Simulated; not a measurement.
The same group exchange along the group F, Cl, Br.

Computed with an electronic-structure code on PBE0-D4/def2-TZVP structures; ΔE is electronic, products minus reactants. CBS: MP2 limit from def2 TZ/QZ plus the TZ coupled-cluster correction, frozen cores. This one scheme is used for every species. DFT in def2-TZVPP. For Br, Mg outer-core shells are correlated without core-valence functions, which leaves a few kJ/mol of doubt a bond. Scalar relativity is left out up to krypton. Each species was taken in one conformer, which may not be the lowest.

| reaction | B2PLYP (kcal/mol) | CCSD(T)/CBS(def2) (kcal/mol) |
| --- | --- | --- |
| `C[CH2][Mg][F]` + NH₃ → `[F][MgH]` + `CCN` | 10.4 | 11.1 |
| `C[CH2][Mg][Cl]` + NH₃ → `[MgH][Cl]` + `CCN` | 10.5 | 11.8 |
| `C[CH2][Mg][Br]` + NH₃ → `[MgH][Br]` + `CCN` | 10.5 | 12.0 |

Largest T1 diagnostic: 0.011, for `[F][MgH]`.

Wall times of runs on species here: PBE0-D4/def2-TZVP vibrational analysis (8 runs), 3.8 s to 1.8 min each. They ran on 2 to 4 threads of various AMD EPYC, Arm Neoverse and Intel Xeon processors (where recorded). Some shared hosts; development build.
